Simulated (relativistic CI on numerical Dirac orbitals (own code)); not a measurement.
## Cm83+: q coefficients and field-shift factors

These numbers are calculated, not measured: Dirac-Coulomb-Breit CI, orbitals from a KLI potential per configuration, derivatives by finite differences, unscaled Slater integrals, QED left out (own radial code, finite nucleus).

Configuration list (outside the closed core [Ne]): 3s2 3p, 3s2 3d, 3s 3p2, 3p3, 3s 3p 3d, 3p 3d2, 3s 3d2, 3p2 3d. Levels of other configurations are missing.

With x = (α/α₀)² − 1 an excitation energy changes as ω = ω₀ + qx; K = 2q/ω₀ is the relative enhancement. Terms are leading LS components, so labels can repeat. The field-shift factor is F = δν/δ⟨r²⟩ for the transition from the lowest level.

Lowest level 3s2 3p 2P°_1/2.

| Level | ω₀ (cm⁻¹) | q (cm⁻¹) | F (GHz/fm²) |
| --- | --- | --- | --- |
| 3s 3p2 4P_1/2 | 2210441 | 899100 | -62500 |
| 3s2 3p 2P°_3/2 | 10587457 | 1.543e+07 | -10000 |
| 3s 3p2 4P_3/2 | 12422089 | 1.623e+07 | -70400 |
| 3s 3p2 2D_5/2 | 12639641 | 1.626e+07 | -71300 |
| 3s2 3d 2D_3/2 | 12794297 | 1.602e+07 | -49000 |
| 3s 3p2 2P_1/2 | 12989029 | 1.63e+07 | -72000 |
| 3s2 3d 2D_3/2 | 13336506 | 1.597e+07 | -34000 |
| 3s 3p 3d 4F°_3/2 | 14785450 | 1.646e+07 | -75400 |
| 3s 3p 3d 4F°_5/2 | 15016993 | 1.645e+07 | -71600 |
| 3p3 2P°_3/2 | 15050125 | 1.69e+07 | -110000 |
| 3s2 3d 2D_5/2 | 15326961 | 1.797e+07 | -10100 |
| 3s 3p 3d 4D°_1/2 | 15346076 | 1.656e+07 | -71500 |
| 3s 3p 3d 2P°_3/2 | 15514496 | 1.683e+07 | -90700 |
| 3s 3p 3d 4P°_5/2 | 17201511 | 1.877e+07 | -71200 |
| 3s 3p 3d 2F°_7/2 | 17384839 | 1.88e+07 | -71300 |
| 3p2 3d 2D_3/2 | 17439393 | 1.736e+07 | -133000 |
| 3s 3p 3d 2F°_5/2 | 17500061 | 1.884e+07 | -71500 |
| 3s 3p 3d 2P°_3/2 | 17536641 | 1.883e+07 | -72700 |
| 3p2 3d 2D_5/2 | 19823350 | 1.972e+07 | -133000 |
| 3s 3p2 4P_5/2 | 23134298 | 3.169e+07 | -81200 |
| 3s 3p2 2S_1/2 | 23569657 | 3.173e+07 | -81300 |
| 3s 3p2 2P_3/2 | 23653375 | 3.175e+07 | -81500 |
| 3p3 2D°_5/2 | 25388549 | 3.213e+07 | -105000 |

At this charge energies of transitions that change n are usually good to better than 1 %, and those within a shell (Δn = 0) to a few per cent.

(1) Which transition from the lowest level has the largest |K|?

## Answers

(1) 3s2 3p 2P°_3/2 at 10587457 cm⁻¹, K = 2.92.
